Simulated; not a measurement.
## Which is lower?

The two ends of one reaction step of C$_{2}$H$_{9}$BO, closed shell (PBE0-D4/def2-TZVP).

A:

```xyz
13
angstrom
B -0.0959 -1.6415 0.3372
C -0.9252 1.6403 1.0462
H -1.0909 -2.1947 0.7058
H 0.8509 -1.4539 1.0558
H -1.3701 1.3216 0.1041
O -0.0664 -1.2330 -0.9377
C 1.0450 -0.5534 -1.4845
H -1.1941 0.9335 1.8312
H -1.2967 2.6303 1.3092
H 0.1597 1.6757 0.9465
H 1.8511 -0.4571 -0.7516
H 0.7276 0.4398 -1.8087
H 1.4048 -1.1077 -2.3533
```

B:

```
atom    x (Å)    y (Å)    z (Å)
  B1  -0.1129  -0.3010   0.7570
  C2  -0.9839   0.8498   1.4320
  H3  -0.6301  -1.3922   0.6703
  H4   1.0545  -0.3475   1.0993
  H5   0.3006   1.0534  -0.8729
  O6  -0.0044   0.1392  -0.8493
  C7   0.8511  -0.6891  -1.6434
  H8  -1.0875   0.6324   2.5002
  H9  -1.9982   0.9236   1.0264
 H10  -0.5260   1.8466   1.3763
 H11   1.8586  -0.7046  -1.2247
 H12   0.8534  -0.3229  -2.6702
 H13   0.4247  -1.6879  -1.6007
```

Basis: def2-TZVPP; cores frozen in the correlated methods. B3LYP uses VWN-RPA correlation.

**Question.** Which structure is lower at CCSD(T), and by how much? (Judge from chemistry; the value comes from the calculation.)

**Answer.** By the calculation: A, by 92.8 kJ/mol (electronic energy, against the other). By their contacts, A is a complex of CH₅BO ([BH2][O][CH3]) + CH₄ and B is C₂H₉BO ([CH3][BH2][OH][CH3]).

All methods give the same order:

```
      method  E(B) − E(A) (kJ/mol)
       SPW92                  56.9
      PBE-D4                  88.1
     BLYP-D4                 108.9
   r2SCAN-D4                  91.0
      B97M-V                  96.6
     PBE0-D4                  85.4
    B3LYP-D4                 105.0
  r2SCAN0-D4                  88.3
    BHLYP-D4                 104.3
CAM-B3LYP-D4                  99.7
     wB97X-V                  93.1
     wB97M-V                  91.6
      B2PLYP                 103.4
    PBE-QIDH                  85.2
  RPA on PBE                  97.0
          HF                 130.0
         MP2                  90.4
        CCSD                  96.1
     CCSD(T)                  92.8
```

T1 diagnostic: at most 0.013.

Labels in which every atom is bracketed show which atoms are joined, not bond orders.

For scale, one of the runs: CCSD(T)/def2-TZVPP, 250 basis functions, launched by `dft run in.yaml --threads 4 --pin off --events-out ev --progress --plain --max-ram 9574MiB`. The run took 35 s on 4 CPU threads of an Intel Xeon 6975P-C (shared host), with 6.2 GiB of host memory at its peak.
